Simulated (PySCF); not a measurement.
Cl2MoO2, charge +1, doublet, at a GFN2-xTB geometry (such geometries of metal compounds can be far from the true shape) (the multiplicity is a formal guess) (all electrons, no relativity).

PySCF was given this input:
```python
from pyscf import gto, scf, dft

mol = gto.M(
    atom='''
Mo    0.28291459   -0.05232677    0.09346190
O     1.48040807   -0.59010544   -0.90696182
O     0.77601742    0.17276583    1.65238045
Cl   -0.45390895    1.80444866   -0.66278406
Cl   -1.30690381   -1.47877563    0.08109295
''',
    basis='3-21g',
    charge=1,
    spin=1,
    verbose=4,
)

mf = dft.UKS(mol)
mf.xc = 'r2scan'
mf.kernel()
mf.analyze()
```

Estimate the <S^2> that R2SCAN/3-21G (PySCF) returns for this input.

0.785

What is the computed total energy (R2SCAN/3-21G)?

-5023.8521 Eh

What nuclear repulsion energy does R2SCAN/3-21G give?

718.7617 Eh

These values belong to the state on which the SCF converged, which isn't shown to be the lowest.

Roughly what does it cost on one core?

around 30 core-seconds (rough).
